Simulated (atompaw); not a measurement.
**Building the PAW (atompaw) potential for U (PBE, non-relativistic).**

The input file (atompaw 4.2.0.5):

```
U 92
GGA-PBE loggrid 2001 logderivrange -5 5 251
7 7 6 5 0 0
7 0 0
7 1 0
6 2 1
5 3 3
0 0 0
c
c
c
c
c
c
v
c
c
c
c
v
v
c
c
c
v
c
v
3
3.00 2.60 2.80 1.65
y
-0.6
n
n
y
3.2
n
y
-0.95
n
custom polynom2 7 10 vanderbiltortho sinc
bessel
3.00
3.00
3.00
3.00
3.00
3.00
3.00
3.00
PWSCFOUT
UPFDX 0.0125d0 UPFXMIN -7.d0 UPFZMESH 92.d0
END
```

Command:

```bash
atompaw < U.input > U.log
```

Resulting log (summary file):

```
Completed calculations for U (AE)

 Exchange-correlation type: GGA, Perdew-Burke-Ernzerhof

 Radial integration grid is logarithmic
 r0 =   7.5405733E-05 h =   6.9373274E-03   n =      2001 rmax =   8.0000000E+01

 Non-relativistic calculation

 AEatom converged in  27 iterations
   nz     =  92.00
   delta  =       2.326597197214E-17

 All Electron Orbital energies:
  n  l      occupancy      energy
  1  0      2.0000000E+00 -7.3840165E+03
  2  0      2.0000000E+00 -1.2810341E+03
  3  0      2.0000000E+00 -3.2325478E+02
  4  0      2.0000000E+00 -8.2043772E+01
  5  0      2.0000000E+00 -1.8556542E+01
  6  0      2.0000000E+00 -3.5223857E+00
  7  0      0.0000000E+00 -9.3721401E-01
  2  1      6.0000000E+00 -1.2393697E+03
  3  1      6.0000000E+00 -3.0288857E+02
  4  1      6.0000000E+00 -7.2652555E+01
  5  1      6.0000000E+00 -1.4934531E+01
  6  1      6.0000000E+00 -2.5137522E+00
  7  1      0.0000000E+00 -7.1184587E-01
  3  2      1.0000000E+01 -2.6484661E+02
  4  2      1.0000000E+01 -5.5150553E+01
  5  2      1.0000000E+01 -8.6189159E+00
  6  2      1.0000000E+00 -1.0999829E+00
  4  3      1.4000000E+01 -3.0922269E+01
  5  3      3.0000000E+00 -1.6048161E+00

 Total energy
   Total                    :   -51335.65689114829729

 ---
 Completed calculations for U (SC)

 Exchange-correlation type: GGA, Perdew-Burke-Ernzerhof

 Radial integration grid is logarithmic
 r0 =   7.5405733E-05 h =   6.9373274E-03   n =      2001 rmax =   8.0000000E+01

 Non-relativistic calculation

 SCatom converged in   1 iterations
   nz     =  92.00
   delta  =       3.622860097413E-18

 Valence Electron Orbital energies:
  n  l      occupancy      energy
   7  0      0.0000000E+00 -9.3721401E-01
   6  1      6.0000000E+00 -2.5137522E+00
   7  1      0.0000000E+00 -7.1184587E-01
   6  2      1.0000000E+00 -1.0999829E+00
   5  3      3.0000000E+00 -1.6048161E+00

 Total energy
   Total                    :   -51335.65689114894485
   Valence                  :     -923.72976102461189

 PAW parameters:
       lmax =            3
         rc =    3.0061092232255393
        irc =         1528
   rc_shape =    2.6166538475056891
    rc_vloc =    2.8046297943249847
    rc_core =    1.6553558491199978
   Vloc: truncated form - Vps(r)=A.sin(qr)/r for r<rc
   Projector type: improved polynomial pseudization + Vanderbilt ortho.
   Sinc^2 compensation charge shape zeroed at   2.6167E+00

 Number of basis functions     8
 No.   n  nodes  l      Energy         Cp coeff         Occ
  1    7    6    0   -0.9372140E+00  0.5892438E+03  0.0000000E+00
  2  999    7    0   -0.6000000E+00  0.1195390E+03  0.0000000E+00
  3    6    4    1   -0.2513752E+01  0.8491906E+01  0.6000000E+01
  4    7    5    1   -0.7118459E+00 -0.5556920E+02  0.0000000E+00
  5    6    3    2   -0.1099983E+01  0.1629341E+02  0.1000000E+01
  6  999    4    2    0.3200000E+01 -0.1593595E+01  0.0000000E+00
  7    5    1    3   -0.1604816E+01  0.3986973E+02  0.3000000E+01
  8  999    2    3   -0.9500000E+00 -0.2682122E+02  0.0000000E+00

 Eigenvalues of overlap operator (in the basis of projectors):
    1        7.59065042E-01
    2        9.74954822E-01
    3        2.65152108E+00
    4        4.32160166E+00
    5        3.54830274E+03
    6        5.71635628E+03
    7        1.29702618E+04
    8        5.53313813E+04

 Orbital leakage outside PAW augmentation regions
   orb  is_core?  %out_of_sphere
   1 0    T           0.00
   2 0    T           0.00
   3 0    T           0.00
   4 0    T           0.00
   5 0    T           0.00
   6 0    T           1.85
   7 0    F          80.99
   2 1    T           0.00
   3 1    T           0.00
   4 1    T           0.00
   5 1    T           0.00
   6 1    F           5.17
   7 1    F          89.92
   3 2    T           0.00
   4 2    T           0.00
   5 2    T           0.00
   6 2    F          30.85
   4 3    T           0.00
   5 3    F           1.42

 Summary of PAW energies
   Total valence energy     :   -923.72976129167603
   Smooth energy            :      3.79800850354841
   One center               :   -927.52776979522446
   Smooth kinetic           :      4.34854023671047
   Vloc energy              :      1.12375669142766
   Smooth exch-corr         :     -8.71036350136094
   One-center xc            :   -860.92927063698744
```

Note: ghost state, extra bound levels that the all-electron valence spectrum of the same l lacks: s at -44.7 eV. A true bound ghost makes a file unfit for plane-wave use.

The run took about 0.81 s on one core of a shared server CPU.
